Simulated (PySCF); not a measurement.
Predicted microwave data (B3LYP/def2-SVPD in PySCF (dipole) on a GFN2-xTB geometry, gas phase) for one isomer of C6H9NO:

```
Rotational constants : A = 4375, B = 1395, C = 1232 MHz
Dipole components    : |μa| = 3.01 D, |μb| = 2.71 D, |μc| = 0.94 D
Inertial defect      : -67.72 u·Å²
κ                    : -0.90
```

Question: Which candidate fits, each taken in the one conformer that was computed?
A. `[CH3:1]/[N:2]=[CH:3]\[CH:4]=[CH:5]/[C:6]([CH3:7])=[O:8]` with N2–C3–C4–C5 178°, C4–C5–C6–C7 165°
B. `[H]/[N:1]=[CH:2]\[C@H:3]1[CH2:4][CH:5]=[CH:6][O:7][CH2:8]1` with N1–C2–C3–C4 125°, C2–C3–C4–C5 77°, C3–C4–C5–C6 16°, C5–C6–O7–C8 11°, C6–O7–C8–C3 -42°
C. `[CH2:1]=[N:2]/[CH:3]=[CH:4]\[CH2:5][C:6]([CH3:7])=[O:8]` with C1–N2–C3–C4 -179°, C3–C4–C5–C6 98°, C4–C5–C6–C7 -88°
D. `[CH2:1]=[CH:2][C:3](=[CH2:4])[C:5](=[O:6])[NH:7][CH3:8]` with C1–C2–C3–C4 176°, C2–C3–C5–O6 51°, C3–C5–N7–C8 -179°
E. `[CH2:1]=[CH:2][C@H:3]1[CH2:4][NH:5][C:6](=[O:7])[CH2:8]1` with C1–C2–C3–C4 125°, C2–C3–C4–N5 92°, C3–C4–N5–C6 18°, C4–N5–C6–O7 177°, N5–C6–C8–C3 -15°
F. `[CH2:1]=[C:2]=[CH:3][C:4](=[O:5])[N:6]([CH3:7])[CH3:8]` with C2–C3–C4–O5 -136°, C3–C4–N6–C7 -174°

Answer: E. It is C=C[C@H]1CNC(=O)C1, an asymmetric top, point group C1. The candidates at the same level (rigid rotor, commonest isotopes):

```tsv
SMILES	A (MHz)	B (MHz)	C (MHz)	μa (D)	μb (D)	μc (D)	Δ (u·Å²)	point group	rotor
[H]/N=C\[C@H]1CC=COC1	3532	1717	1480	1.28	1.04	2.36	-96.02	C1	asymmetric top
C/N=C\C=C/C(C)=O	6619	921.1	822.6	1.00	4.33	0.12	-10.65	C1	near-prolate asymmetric top
C=CC(=C)C(=O)NC	3377	1499	1177	0.81	2.63	2.25	-57.27	C1	asymmetric top
C=N/C=C\CC(C)=O	4250	1185	1010	3.70	0.55	0.16	-45.40	C1	asymmetric top
C=C=CC(=O)N(C)C	3310	1560	1147	1.55	3.80	0.38	-36.12	C1	asymmetric top
C=C[C@H]1CNC(=O)C1	4375	1395	1232	3.01	2.71	0.94	-67.72	C1	asymmetric top
```

`C/N=C\C=C/C(C)=O` has A 51 % too high; `C=CC(=C)C(=O)NC` has A 23 % too low; `C=C=CC(=O)N(C)C` has A 24 % too low; `C=N/C=C\CC(C)=O` has C 18 % too low; `[H]/N=C\[C@H]1CC=COC1` has B 23 % too high. No structure here is proved a minimum.

Time and hardware: 6 timed runs behind this (TDDFT B3LYP/def2-SVPD; inputs of 17 atoms) needed 35 to 85 s of wall time each (median 71 s), on one thread of various Arm Neoverse processors (where recorded). Some hosts were shared with other jobs, which can slow a run.
